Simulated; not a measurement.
Here is a job for the program.
Input:
```yaml
crystal:
  periodic: [false, false, false]
  atoms:
    - {symbol: O, position_ang: [1.08212708, 0.32266796, 0.18701646]}
    - {symbol: C, position_ang: [-0.14382398, 0.38706559, -0.02975044]}
    - {symbol: O, position_ang: [-0.86450329, -0.64748699, -0.14496980]}
    - {symbol: H, position_ang: [1.49347707, -0.57065356, 0.26967258]}
    - {symbol: H, position_ang: [-0.54750427, 1.40581879, -0.11248288]}
    - {symbol: H, position_ang: [-1.82401925, -0.55900656, -0.31506036]}
basis:
  gaussian:
    orbitals: def2-SV_P_.json
hamiltonian:
  xc: {name: B2GP-PLYP}
total_charge: 1
```
The basis file holds def2-SV(P) in the JSON format of the Basis Set Exchange.

Q: Estimate the number of basis functions that B2GP-PLYP/def2-SV(P) returns for this input.

A: 48

Q: Give the total energy at the level B2GP-PLYP/def2-SV(P).

A: -189.669681 Ha

Q: Estimate the full second-order (MP2-type) correlation energy on the B2GP-PLYP/def2-SV(P) orbitals for this input, with the core frozen and before the functional scales it by 0.36.

A: -0.5488 Eh
